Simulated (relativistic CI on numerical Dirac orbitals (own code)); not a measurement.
# Line list: Electric-dipole lines, Mt63+

These numbers are calculated, not measured: Dirac-Coulomb-Breit CI, separate exchange-only KLI orbitals for each configuration, model QED (radiative potential, 1s self-energy scaled to tabulated hydrogen-like ionisation energies), unscaled Slater integrals (own radial code, finite nucleus).

CI space (outside the closed core [Ar] 3d10): 4s²4p⁶4d¹⁰, 4s²4p⁶4d⁹4f, 4s²4p⁵4d¹⁰4f, 4s4p⁶4d¹⁰4f, 4s²4p⁶4d⁹5s, 4s²4p⁶4d⁹5p, 4s²4p⁶4d⁹5d, 4s²4p⁵4d¹⁰5s, 4s²4p⁶4d⁹5f, 4s²4p⁵4d¹⁰5p, 4s²4p⁶4d⁹5g, 4s²4p⁶4d⁹6s, 4s²4p⁵4d¹⁰5d, 4s²4p⁶4d⁹6p, 4s4p⁶4d¹⁰5s, 4s²4p⁵4d¹⁰5f, 4s²4p⁶4d⁹6d, 4p⁶4d¹⁰4f², 4p⁶4d⁹4f³, 4p⁵4d¹⁰4f³, 4p⁶4d⁹4f²5s, 4p⁶4d⁹4f²5p, 4p⁶4d⁹4f²5d. Double excitations out of closed p, d and f shells are left out; levels of such configurations are missing from the list, as are those of other unlisted configurations, and high levels can miss mixing partners. These lack a partner that the ground configuration has and come out too high: 4s²4p⁵4d¹⁰5s, 4s²4p⁶4d⁹5f, 4s²4p⁵4d¹⁰5p, 4s²4p⁶4d⁹5g, 4s²4p⁶4d⁹6s.

| λ vac (Å) | Lower | Upper | A (s⁻¹) | gf | Branching (%) |
| --- | --- | --- | --- | --- | --- |
| 5.8723 | 4s²4p⁶4d¹⁰ ¹S0 [1] | 4s²4p⁶4d⁹5f ¹P°1 [93] | 1.22e+14 | 1.90e+00 | 99.2 |
| 6.2048 | 4s²4p⁶4d¹⁰ ¹S0 [1] | 4s²4p⁶4d⁹5f ¹P°1 [84] | 1.76e+14 | 3.05e+00 | 99.7 |
| 6.9702 | 4s²4p⁶4d⁹4f ³P°1 [3] | 4s²4p⁶4d⁹5g ³D2 [101] | 5.70e+13 | 2.08e+00 | 47.1 |
| 6.9762 | 4s²4p⁶4d⁹4f ³H°4 [14] | 4s²4p⁶4d⁹5g ³I5 [117] | 1.13e+14 | 9.09e+00 | 96.4 |
| 6.9811 | 4s²4p⁶4d⁹4f ³D°2 [5] | 4s²4p⁶4d⁹5g ³F3 [103] | 6.57e+13 | 3.36e+00 | 55.0 |
| 6.9860 | 4s²4p⁶4d⁹4f ³H°5 [4] | 4s²4p⁶4d⁹5g ³I6 [102] | 1.13e+14 | 1.07e+01 | 96.4 |
| 6.9914 | 4s²4p⁶4d⁹4f ³F°3 [6] | 4s²4p⁶4d⁹5g ³G4 [105] | 7.87e+13 | 5.19e+00 | 66.7 |
| 6.9932 | 4s²4p⁶4d⁹4f ³G°4 [7] | 4s²4p⁶4d⁹5g ³H5 [106] | 9.60e+13 | 7.74e+00 | 81.9 |
| 6.9979 | 4s²4p⁶4d⁹4f ³G°3 [16] | 4s²4p⁶4d⁹5g ³H4 [124] | 9.97e+13 | 6.59e+00 | 85.2 |
| 7.1142 | 4s²4p⁶4d⁹4f ¹D°2 [9] | 4s²4p⁶4d⁹5g ¹F3 [107] | 8.58e+13 | 4.56e+00 | 73.2 |
| 7.1183 | 4s²4p⁶4d⁹4f ³H°6 [8] | 4s²4p⁶4d⁹5g ³I7 [104] | 1.15e+14 | 1.31e+01 | 99.8 |
| 7.1207 | 4s²4p⁶4d⁹4f ³H°5 [18] | 4s²4p⁶4d⁹5g ³I6 [123] | 1.14e+14 | 1.13e+01 | 99.8 |
| 7.1254 | 4s²4p⁶4d⁹4f ³F°3 [19] | 4s²4p⁶4d⁹5g ³F4 [126] | 1.00e+14 | 6.86e+00 | 85.6 |
| 7.1284 | 4s²4p⁶4d⁹4f ³F°4 [10] | 4s²4p⁶4d⁹5g ³G5 [108] | 9.57e+13 | 8.02e+00 | 83.0 |
| 7.1290 | 4s²4p⁶4d⁹4f ³G°4 [20] | 4s²4p⁶4d⁹5g ³H5 [127] | 1.06e+14 | 8.85e+00 | 91.9 |
| 7.1357 | 4s²4p⁶4d⁹4f ³G°5 [11] | 4s²4p⁶4d⁹5g ³H6 [109] | 1.03e+14 | 1.02e+01 | 89.8 |
| 7.1383 | 4s²4p⁶4d⁹4f ³D°3 [12] | 4s²4p⁶4d⁹5g ¹G4 [110] | 8.92e+13 | 6.13e+00 | 77.4 |
| 22.288 | 4s²4p⁶4d¹⁰ ¹S0 [1] | 4s²4p⁶4d⁹4f ¹P°1 [21] | 1.32e+13 | 2.96e+00 | 100.0 |
| 25.835 | 4s²4p⁶4d⁹4f ³H°5 [4] | 4s²4p⁵4d¹⁰4f ³G4 [23] | 3.62e+12 | 3.26e+00 | 79.4 |
| 25.853 | 4s²4p⁶4d⁹4f ³H°6 [8] | 4s²4p⁵4d¹⁰4f ³G5 [26] | 3.49e+12 | 3.85e+00 | 77.3 |

Terms are leading LS components. Brackets give the number of a level in order of energy, since labels repeat. The list gives strong lines, with weight on those to low levels, without lines whose two gauges differ by over a factor of 2.5, among the lowest 400 of 2658 levels, so that lines to higher ones, which can be the strongest, are missing. Levels whose partners in the same complex of configurations lie outside the list can be far off, and so can their lines. Rates are taken at the computed energies, electric ones in the length gauge.

At this charge energies of transitions that change n are usually good to better than 1 %, and those within a shell (Δn = 0) to a few per cent.

LS names give the leading component of a level, which can be under half, so a name can repeat, a term be missing and a line seem to break the LS rules.

Cost: the run behind this needed 2.8 s on one thread of AMD EPYC 9R14 (Zen 4). The host was shared with other jobs, which can slow a run.
